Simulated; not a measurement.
Species: Ba V. Configuration: [Kr] 4d10 5s1 5p5 (not the ground configuration).

Method: scalar-relativistic Kohn-Sham, BLYP, spin-polarised, spherical densities, finite nucleus; open shells are filled with parallel spins first (spin-orbit coupling, left out, can overturn this in heavy ions); Fermi nuclear charge, rms radius 4.8378 fm; computed with a radial shooting solver on a logarithmic mesh with Libxc functionals.

Energy parts (eV):
| part | energy |
|---|---|
| total | -221275.55 |
| kinetic | 233586.97 |
| electron-nucleus | -533273.92 |
| Hartree | 83770.42 |
| exchange-correlation | -5359.02 |

Orbitals (lengths in bohr, moments of r in powers of bohr; <r^-3> diverges for s and p1/2; r(90%) holds 90 % of the orbital's charge):
| orbital | occ. | eigenvalue (eV) | r(90%) | <r^4> | <r^-3> |
|---|---|---|---|---|---|
| 1s up | 1 | -37303.70 | 0.0461 | 2.074e-06 | - |
| 1s down | 1 | -37303.54 | 0.0461 | 2.074e-06 | - |
| 2s up | 1 | -5931.361 | 0.170 | 0.0003466 | - |
| 2s down | 1 | -5931.272 | 0.170 | 0.0003466 | - |
| 2p up | 3 | -5323.737 | 0.157 | 0.0002523 | 7028 |
| 2p down | 3 | -5323.624 | 0.157 | 0.0002523 | 7028 |
| 3s up | 1 | -1284.410 | 0.429 | 0.01438 | - |
| 3s down | 1 | -1284.273 | 0.429 | 0.01438 | - |
| 3p up | 3 | -1089.599 | 0.435 | 0.01505 | 1382 |
| 3p down | 3 | -1089.452 | 0.435 | 0.01504 | 1382 |
| 3d up | 5 | -806.4522 | 0.417 | 0.01272 | 190.0 |
| 3d down | 5 | -806.3129 | 0.417 | 0.01272 | 190.0 |
| 4s up | 1 | -284.6723 | 0.968 | 0.3815 | - |
| 4s down | 1 | -284.3786 | 0.967 | 0.3805 | - |
| 4p up | 3 | -221.7554 | 1.04 | 0.5061 | 290.1 |
| 4p down | 3 | -221.4425 | 1.04 | 0.5032 | 290.2 |
| 4d up | 5 | -130.3569 | 1.20 | 0.8902 | 32.14 |
| 4d down | 5 | -129.9270 | 1.20 | 0.8751 | 32.28 |
| 5s up | 1 | -71.6193 | 2.23 | 10.74 | - |
| 5s down | 0 | -69.8228 | 2.24 | 10.92 | - |
| 5p up | 3 | -55.1752 | 2.53 | 17.72 | 47.92 |
| 5p down | 2 | -53.4419 | 2.56 | 18.48 | 47.29 |

The highest occupied level is 5p down at -53.442 eV. The configuration is held as typed, so some empty levels lie below it. Spin moment in Bohr magnetons: 2. The density falls to 0.001 e/bohr^3 at r = 3.43 bohr. Summed over all electrons, <r^2> = 33.91 bohr^2, which gives a Langevin (diamagnetic) susceptibility term of -26.9 x 10^-6 cm^3/mol. The spin density at the nucleus is 147.8 e/bohr^3 (1s 0.2, 2s 0.3, 3s 0.1, 4s 0.3, 5s 146.9).

Time and hardware: the run behind this took 0.31 s of wall time on one thread (processor not recorded).
